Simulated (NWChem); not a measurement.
```json
[
 {"": "A", "SMILES": "[Rb][I]", "formula": "RbI", "geometry optimised at": "PBE0/def2-SVP"},
 {"": "B", "SMILES": "[CH]F", "formula": "CHF, singlet", "geometry optimised at": "PBE0/def2-SVP"},
 {"": "C", "SMILES": "F[SiH]", "formula": "SiHF, singlet", "geometry optimised at": "PBE0/def2-SVP"},
 {"": "D", "SMILES": "[I][Cs]", "formula": "CsI", "geometry optimised at": "PBE0/def2-SVP"}
]
```

Question: Rank by static isotropic polarisability, lowest first, as NWChem gives it at CAM-B3LYP/def2-SVPD; def2 core potentials past Kr.

Answer: B (15.7 bohr³), C (31.2 bohr³), A (68.8 bohr³), D (76.0 bohr³)
